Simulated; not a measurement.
Born–Oppenheimer molecular dynamics of C2H5FOSi (10 atoms, charge 0, multiplicity 1). It goes on from the last frame of an earlier run, with new velocities.

These are results of an electronic-structure code, UHF/STO-3G, not measurements.

* ensemble: NVT, Nosé–Hoover chain
* time step: 0.5 fs
* steps asked: 400
* set temperature: 3000 K
* thermostat: time constant 300 fs, chain length 1
* temperature schedule: 100 steps to 3000 K, then 300 steps to 6000 K
* seed: 945744

First frame:

```xyz
10
Properties=species:S:1:pos:R:3
O -1.294 1.612 0.511
C -0.585 0.784 1.243
C 0.468 -0.146 0.582
F 0.511 -1.320 1.263
Si 0.063 -0.519 -1.285
H -0.684 0.823 2.320
H 1.449 0.436 0.633
H -1.134 -1.283 -1.420
H -0.026 0.815 -1.790
H 1.094 -1.150 -2.007
```

Problem. What does the run give?

Solution. The run went to its last step.

- steps done: 400
- time covered: 200 fs
- mean temperature over the second half: 2045 K
- spread of the potential energy over the second half: 30.9 meV per atom
- mean potential energy of the second half above the start: 119.7 meV per atom

The conserved energy stayed within 1.1 meV per atom of its start (net change 0.45 meV per atom), so the integration is sound. The schedule's set-point averaged 5000 K over the second half and the system 2045 K, so it lags behind the ramp. A run of 0.2 ps of so small a system gives no equilibrium averages. Limits of this set-up: minimal basis.

Problem. What happens to the structure?

Solution. The same pairs are bonded in the first frame and the last. Pairs count as bonded within 1.25 times the sum of covalent radii (0.12 Å more for H–H). This is one draw of velocities; another would differ in detail.

Problem. How do temperature and energy run in time?

Solution. 
| time (fs) | T (K) | potential energy less start (eV) | conserved less start (meV/atom) |
| --- | --- | --- | --- |
| 0.0 | 3000 | 0.000 | 0.00 |
| 10.0 | 2155 | 0.878 | 0.48 |
| 20.0 | 2150 | 0.884 | 0.37 |
| 30.0 | 1778 | 1.271 | 0.15 |
| 40.0 | 2007 | 1.040 | 0.23 |
| 50.0 | 2036 | 1.019 | 0.42 |
| 60.0 | 1815 | 1.259 | 0.60 |
| 70.0 | 2302 | 0.762 | 0.30 |
| 80.0 | 1887 | 1.204 | 0.51 |
| 90.0 | 2402 | 0.684 | 0.56 |
| 100.0 | 1781 | 1.341 | 0.47 |
| 110.0 | 2497 | 0.615 | 0.04 |
| 120.0 | 1892 | 1.258 | 0.08 |
| 130.0 | 2013 | 1.162 | 0.40 |
| 140.0 | 2099 | 1.100 | 0.46 |
| 150.0 | 1923 | 1.313 | 0.49 |
| 160.0 | 1745 | 1.527 | 0.87 |
| 170.0 | 1710 | 1.600 | 0.79 |
| 180.0 | 2485 | 0.832 | 0.11 |
| 190.0 | 2183 | 1.186 | -0.09 |
| 200.0 | 1969 | 1.453 | 0.45 |

The run took 8.4 min on 1 thread of Arm Neoverse N1 (shared host), peak memory 0.09 GiB.
